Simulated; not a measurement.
The numbers below are computed, except where a source is named.
Ionisation of Pa, [Rn] 5f2 6d1 7s2, to Pa+, [Rn] 5f2 7s2, under several functionals. Scalar-relativistic Kohn-Sham, spin-unpolarised, spherical densities, point nucleus; a radial shooting solver on a logarithmic mesh with Libxc functionals.

SOGGA: E(Pa) (hartree) -27198.4952; Exc (hartree) -455.2951; IE (eV) 5.328; -e(HOMO) (eV) 2.295; <r> HOMO (bohr) 1.615; IE error (eV) -0.562
PW91: E(Pa) (hartree) -27208.1341; Exc (hartree) -464.8798; IE (eV) 5.429; -e(HOMO) (eV) 2.386; <r> HOMO (bohr) 1.615; IE error (eV) -0.461
B86b exchange with PBE correlation: E(Pa) (hartree) -27207.6245; Exc (hartree) -464.3694; IE (eV) 5.400; -e(HOMO) (eV) 2.356; <r> HOMO (bohr) 1.615; IE error (eV) -0.490
revPBE: E(Pa) (hartree) -27206.4254; Exc (hartree) -463.1850; IE (eV) 5.333; -e(HOMO) (eV) 2.324; <r> HOMO (bohr) 1.613; IE error (eV) -0.557

NIST Atomic Spectra Database: 5.9 eV (semi-empirical). Closest: PW91. The Delta-SCF values span 0.10 eV, the total energies 9.64 hartree. The highest occupied level is 5f. Spin polarisation and multiplet splitting are left out, so open shells lie too high by an amount that depends on their filling. Spin-orbit splitting is averaged out at the scalar-relativistic level.

Beside tabulated values, note that spin-unpolarised runs miss the spin-polarisation part of the exchange energy of open shells, and scalar-relativistic runs lack spin-orbit coupling.

Timing: 8 timed runs behind this took 0.28 to 0.3 s of wall time each (median 0.29 s), on one thread (processor not recorded).
